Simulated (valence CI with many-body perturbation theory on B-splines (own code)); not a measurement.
Level structure of Es⁸⁶⁺

Calculated by configuration interaction combined with many-body perturbation theory (CI+MBPT): three valence electrons over a frozen Dirac-Fock core [Ne], a basis of 9 s, 9 p, 8 d, 6 f, 3 g, 1 h functions for each j, with the one-electron correlation potential Σ1, the two-electron term Σ2, the three-electron term Σ3, Breit, model QED; selected CI, second order for the rest, scaled by the run's own slope (own B-spline code, finite nucleus).

The last digits are not significant, and no measured levels were compared; by estimate large intervals hold to a few tenths of a per cent, small ones and those within an open d or f shell to about a per cent.

Levels 1 to 33 of 33, with energies above the lowest level, (3s^2 3p1/2) J=1/2. "Leading %" is the weight of the configuration and term that name the level; weights of strongly mixed levels are sums over their largest components and can fall short, so below about 35 % the name and the second component can differ from the true leading terms, or belong to a minority configuration. In the jj column 3d3/2^4 stands for four electrons in 3d with j = 3/2. Lifetimes count E1, E2, E3, M1 and M2 decay at the calculated energies, and are blank where another channel may lead or the interval is too uncertain; long ones can be off by a factor of two.

```tsv
No.	Configuration	Term	J	E (× 10³ cm⁻¹)	Leading %	g	Lifetime	Leading jj
1	3s2.3p	2P°	1/2	0.00	100	0.627		3s^2 3p1/2 (100 %)
2	3s.3p2	4P	1/2	2229.0	47	2.008	11.2 ps	3s 3p1/2^2 (100 %)
3	3s2.3p	2P°	3/2	12418	99	1.307	30.0 ps	3s^2 3p3/2 (99 %)
4	3s.3p2	4P	3/2	14260	85	1.581	3.48 ps	3s 3p1/2 3p3/2 (98 %)
5	3s.3p2	2D	5/2	14483	65	1.309	27.6 ps	3s 3p1/2 3p3/2 (99 %)
6	3s.3p2	2D	3/2	14659	35	0.961	169 fs	3s 3p1/2 3p3/2 (67 %)
7	3s.3p2	2P	1/2	14839	68	1.294	21.3 fs	3s 3p1/2 3p3/2 (100 %)
8	3s2.3d	2D	3/2	15232	65	0.842	14.9 fs	3s^2 3d3/2 (65 %)
9	3s.3p.3d	4F°	3/2	16695	64	0.608	6.72 ps	3s 3p1/2 3d3/2 (91 %)
10	3s.3p.3d	2F°	5/2	16938	37	0.992	16.0 ps	3s 3p1/2 3d3/2 (100 %)
11	3p3	2P°	3/2	16938	31	1.146	263 fs	3p1/2^2 3p3/2 (63 %)
12	3s.3p.3d	4D°	1/2	17278	53	0.413	28.3 fs	3s 3p1/2 3d3/2 (100 %)
13	3s.3p.3d	4D°	3/2	17439	22	1.253	15.3 fs	3s 3p1/2 3d3/2 (72 %)
14	3s2.3d	2D	5/2	17576	99	1.177	721 fs	3s^2 3d5/2 (99 %)
15	3p2.3d	2D	3/2	19380	43	0.770	3.25 ps	3p1/2^2 3d3/2 (99 %)
16	3s.3p.3d	4P°	5/2	19462	38	1.339	749 fs	3s 3p1/2 3d5/2 (100 %)
17	3s.3p.3d	2F°	7/2	19650	41	1.215	863 fs	3s 3p1/2 3d5/2 (100 %)
18	3s.3p.3d	2F°	5/2	19770	49	1.022	794 fs	3s 3p1/2 3d5/2 (100 %)
19	3s.3p.3d	2P°	3/2	19803	39	1.113	378 fs	3s 3p1/2 3d5/2 (98 %)
20	3p2.3d	2D	5/2	22105	37	1.177	734 fs	3p1/2^2 3d5/2 (99 %)
21	3s.3p2	4P	5/2	26805	65	1.432	88.6 fs	3s 3p3/2^2 (100 %)
22	3s.3p2	2S	1/2	27252	67	1.943	29.2 fs	3s 3p3/2^2 (99 %)
23	3s.3p2	2P	3/2	27336	57	1.177	14.4 fs	3s 3p3/2^2 (99 %)
24	3p3	2D°	5/2	29111	45	1.191	74.4 fs	3s 3p3/2 3d3/2 (55 %)
25	3p3	4S°	3/2	29236	38	1.411	28.8 fs	3p1/2 3p3/2^2 (69 %)
26	3s.3p.3d	4P°	1/2	29364	75	2.077	35.3 fs	3s 3p3/2 3d3/2 (90 %)
27	3s.3p.3d	4D°	3/2	29386	35	1.233	18.7 fs	3s 3p3/2 3d3/2 (78 %)
28	3s.3p.3d	2F°	7/2	29449	47	1.186	39.0 fs	3s 3p3/2 3d3/2 (99 %)
29	3p3	2P°	1/2	29459	62	0.680	27.3 fs	3p1/2 3p3/2^2 (62 %)
30	3p3	2D°	5/2	29503	34	1.123	18.3 fs	3s 3p3/2 3d3/2 (64 %)
31	3s.3p.3d	2D°	3/2	29824	55	1.007	12.8 fs	3s 3p3/2 3d3/2 (91 %)
32	3s.3p.3d	2F°	5/2	29949	50	0.995	10.7 fs	3s 3p3/2 3d3/2 (80 %)
33	3s.3p.3d	2P°	1/2	30052	50	0.615	9.94 fs	3s 3p3/2 3d3/2 (73 %)
```

The ionisation energy to 3s2 1S_0 of the next ion comes out as 14027 eV (NIST: 14030 ± 240 eV (theoretical)). All 33 levels together are meant to be complete up to 31017 × 10³ cm⁻¹.

Timing: the calculation behind this took 16 s (wall time) on one thread of Arm Neoverse V1. The host was shared with other jobs.
